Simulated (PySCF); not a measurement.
HKO, triplet, at the geometry of the source list (a higher spin typed on purpose: for a closed-shell molecule this is an excited state); PySCF with B3LYP/def2-SVP.

A correct input:

The PySCF input:
```python
from pyscf import gto, scf, dft

mol = gto.Mole()
mol.atom = '''
K 
O  1 2.166897
H  2 0.956656 1 139.543231
'''
mol.basis = 'def2-svp'
mol.charge = 0
mol.spin = 2
mol.verbose = 4
mol.build()

mf = dft.UKS(mol)
mf.xc = 'b3lyp'
mf.kernel()
```

It converges to -675.50280 Eh.

Edit:
```diff
 mol.basis = 'def2-svp'
-mol.charge = 0
+mol.charge = 1
 mol.spin = 2
```

What does the program do after this edit?

The charge was typed as 1. The program stops before any SCF cycle: `RuntimeError: Electron number 27 and spin 2 are not consistent`.

Edit:
```diff
 mf.xc = 'b3lyp'
+mf.max_cycles = 200
+mf.conv_tol = 1e-2
 mf.kernel()
```

What happens when this is run?

mf.max_cycles is no attribute (max_cycle is), and conv_tol is loose. The run ends without an error and gives nearly the same energy, 4.9 µEh from the correct input's -675.50280 Eh.

Edit:
```diff
 O  1 2.166897
-H  2 0.956656 1 139.543231
+H  2 0.956656 1 2.435489
 '''
```

Predict the outcome of the edited job.

The angle in row 3 of the Z-matrix is in radians. The run ends without an error, but with the wrong result: -675.31260 Eh against -675.50280 Eh for the correct input (119.4 kcal/mol). Signs: nuclear repulsion 49.84 Eh in place of 44.94 Eh.

Edit:
```diff
 '''
-mol.basis = 'def2-svp'
+mol.basis = 'def2-ssvp'
 mol.charge = 0
```

What happens when this is run?

The basis name is misspelt as def2-ssvp. The program stops before any SCF cycle: `pyscf.lib.exceptions.BasisNotFoundError: def2-ssvp`.
